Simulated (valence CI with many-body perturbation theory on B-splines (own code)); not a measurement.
Fr LV: E2, M1 decay

Computed by configuration interaction combined with many-body perturbation theory (CI+MBPT): five valence electrons over a frozen Dirac-Fock core [Ar] 3d10, a basis of 9 s, 9 p, 8 d, 6 f, 3 g, 1 h functions for each j, with the one-electron correlation potential Σ1, the two-electron term Σ2, the three-electron term Σ3, Breit, model QED; selected CI, second order for the rest (own B-spline code, finite nucleus).

No measured spectrum was set against this ion. As an estimate, large intervals hold to a few tenths of a per cent, small ones and those within an open d or f shell to about a per cent. Among the levels kept, up to 340 cm⁻¹ of a level comes from second order outside the variational space, and about a tenth of that is noise between levels of different J, which matters for small intervals.

Lines 1 to 13 of 13 in falling wavelength, among levels below 48.529 Ry, chosen from the decays that carry over 1 % of a level's rate. Wavelengths and rates use the calculated energies. Electric multipoles are in the length gauge, E1 and E2 with the static RPA response of the core. S is in atomic units (e²a₀⁴ for E2 and M2, e²a₀⁶ for E3), for M1 in squared Bohr magnetons. Weak lines are less certain than strong ones. Lines between different terms over intervals too small for the method are left out, as are lines whose strength nearly cancels.

Levels are named by their leading jj configuration (3d3/2^4 stands for four electrons in 3d with j = 3/2), which in mixed levels can hold well under half, so a name can repeat and another be missing. Letters in brackets count levels of one name in rising energy.

```tsv
λ vac (nm)	Upper	Lower	Type	A (s⁻¹)	S (a.u.)
25.79	(4s^2 4p1/2 4p3/2 4d5/2) J=9/2	(4s^2 4p1/2 4p3/2 4d3/2) J=7/2	M1	6.53e+05	4.15e+00
5.905	(4s^2 4p1/2 4p3/2 4d5/2) J=7/2 [a]	(4s^2 4p1/2^2 4d5/2) J=5/2	M1	5.75e+07	3.52e+00
5.695	(4s^2 4p1/2 4p3/2 4d5/2) J=9/2	(4s^2 4p1/2^2 4d5/2) J=5/2	E2	3.50e+06	1.87e-02
5.630	(4s^2 4p1/2 4p3/2^2) J=3/2	(4s^2 4p1/2^2 4p3/2) J=3/2	M1	1.01e+08	2.66e+00
5.630	(4s^2 4p1/2 4p3/2^2) J=3/2	(4s^2 4p1/2^2 4p3/2) J=3/2	E2	2.03e+06	4.11e-03
5.599	(4s^2 4p3/2^3) J=3/2	(4s^2 4p1/2 4p3/2^2) J=1/2	M1	2.52e+07	6.55e-01
5.462	(4s^2 4p1/2 4p3/2^2) J=5/2	(4s^2 4p1/2^2 4p3/2) J=3/2	M1	1.72e+07	6.23e-01
5.462	(4s^2 4p1/2 4p3/2^2) J=5/2	(4s^2 4p1/2^2 4p3/2) J=3/2	E2	7.75e+06	2.02e-02
5.386	(4s^2 4p3/2^3) J=3/2	(4s^2 4p1/2 4p3/2^2) J=5/2	M1	2.79e+07	6.47e-01
5.386	(4s^2 4p3/2^3) J=3/2	(4s^2 4p1/2 4p3/2^2) J=5/2	E2	1.31e+07	2.12e-02
5.260	(4s^2 4p1/2 4p3/2^2) J=1/2	(4s^2 4p1/2^2 4p3/2) J=3/2	M1	5.72e+07	6.17e-01
5.260	(4s^2 4p1/2 4p3/2^2) J=1/2	(4s^2 4p1/2^2 4p3/2) J=3/2	E2	6.57e+06	4.72e-03
5.232	(4s^2 4p3/2^3) J=3/2	(4s^2 4p1/2 4p3/2^2) J=3/2	M1	1.15e+08	2.43e+00
```

Time and hardware: the run behind this took 3.9 min of wall time on one thread of Arm Neoverse V1. The host was shared with other jobs.
